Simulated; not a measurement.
All-electron atom: Cf in [Rn] 5f10 7s1 7f1 (not the ground configuration). Method: scalar-relativistic Kohn-Sham, PBE, spin-polarised, spherical densities, point nucleus; open shells are filled with parallel spins first (spin-orbit coupling, left out, can overturn this in heavy ions); computed with a radial shooting solver on a logarithmic mesh with Libxc functionals.

X-ray form factor f0, the Fourier transform of the density (f0(0) = 98):

sin(theta)/lambda (1/angstrom),f0 (electrons)
0.05,95.766
0.1,92.564
0.15,88.241
0.2,83.467
0.25,78.638
0.3,74.002
0.4,65.778
0.5,59.041
0.6,53.488
0.8,44.787
1,38.267
1.25,32.025
1.5,27.000
2,19.536

The calculation behind this took 0.78 s of wall time on one thread (processor not recorded).
